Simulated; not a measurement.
Reaction (ligand exchange at a B–C bond): `FB[CH2][GeH3]` + `O[SiH2][SiH3]` → `FBO[SiH2][SiH3]` + `[CH3][GeH3]`

Gas-phase electronic energies from the program, PBE0-D4/def2-TZVP geometries. CBS: MP2 limit from def2 TZ/QZ plus the TZ coupled-cluster correction, frozen cores. Functionals use def2-TZVPP. B3LYP here is the variant with VWN-RPA as its local correlation; programs differ in this. For Ge outer-core shells are correlated without core-valence functions, which leaves a few kJ/mol of doubt a bond. Scalar relativity is left out up to krypton. Each species was taken in one conformer, which may not be the lowest.

```json
{"level": "PBE-D4", "ΔE (kJ/mol)": "-124.4", "difference from CCSD(T)/CBS": "5.8"}
{"level": "r2SCAN-D4", "ΔE (kJ/mol)": "-132.0", "difference from CCSD(T)/CBS": "-1.8"}
{"level": "PBE0-D4", "ΔE (kJ/mol)": "-127.3", "difference from CCSD(T)/CBS": "2.9"}
{"level": "B3LYP-D4", "ΔE (kJ/mol)": "-136.0", "difference from CCSD(T)/CBS": "-5.8"}
{"level": "ωB97X-V", "ΔE (kJ/mol)": "-132.3", "difference from CCSD(T)/CBS": "-2.1"}
{"level": "ωB97M-V", "ΔE (kJ/mol)": "-132.4", "difference from CCSD(T)/CBS": "-2.2"}
{"level": "B2PLYP", "ΔE (kJ/mol)": "-134.6", "difference from CCSD(T)/CBS": "-4.4"}
{"level": "PBE", "ΔE (kJ/mol)": "-123.1", "difference from CCSD(T)/CBS": "7.1"}
{"level": "r2SCAN", "ΔE (kJ/mol)": "-131.6", "difference from CCSD(T)/CBS": "-1.4"}
{"level": "PBE0", "ΔE (kJ/mol)": "-126.1", "difference from CCSD(T)/CBS": "4.1"}
{"level": "SCS-MP2/def2-TZVPP", "ΔE (kJ/mol)": "-133.6", "difference from CCSD(T)/CBS": "-3.4"}
{"level": "CCSD/def2-TZVPP", "ΔE (kJ/mol)": "-133.4", "difference from CCSD(T)/CBS": "-3.2"}
{"level": "HF/def2-QZVPP", "ΔE (kJ/mol)": "-145.7", "difference from CCSD(T)/CBS": "-15.5"}
{"level": "MP2/def2-QZVPP", "ΔE (kJ/mol)": "-130.3", "difference from CCSD(T)/CBS": "-0.1"}
{"level": "SCS-MP2/def2-QZVPP", "ΔE (kJ/mol)": "-132.8", "difference from CCSD(T)/CBS": "-2.6"}
{"level": "CCSD/CBS(def2)", "ΔE (kJ/mol)": "-131.5", "difference from CCSD(T)/CBS": "-1.3"}
{"level": "CCSD(T)/CBS", "ΔE (kJ/mol)": "-130.2", "difference from CCSD(T)/CBS": "0"}
```

Largest T1 diagnostic among the species: 0.013.

In def2-TZVPP, CCSD(T) changes the Hartree–Fock value by +12.9 kJ/mol (the triples alone add +1.2 kJ/mol) and MP2 changes it by +13.9 kJ/mol.

CCSD(T)/CBS has its own doubt, a few kJ/mol and more with outer-core shells, so smaller differences from it don't rank the levels.

Wall times of runs on species here (8 to 11 atoms): PBE-D4/def2-TZVPP single point (4 runs), 2.2 to 3.3 s each; B3LYP-D4/def2-TZVPP single point (4 runs), 3.7 to 5.5 s each; wB97X-V/def2-TZVPP single point (4 runs), 6.5 to 8.5 s each; wB97M-V/def2-TZVPP single point (4 runs), 7.5 to 12 s each; PBE0-D4/def2-TZVP relaxation (4 runs), 9.5 to 51 s each; PBE0-D4/def2-TZVP vibrational analysis (3 runs), 80 s to 2.4 min each. They ran on 2 to 4 threads of various AMD EPYC and Arm Neoverse processors (where recorded). Some hosts were shared with other jobs. The program was a development build.
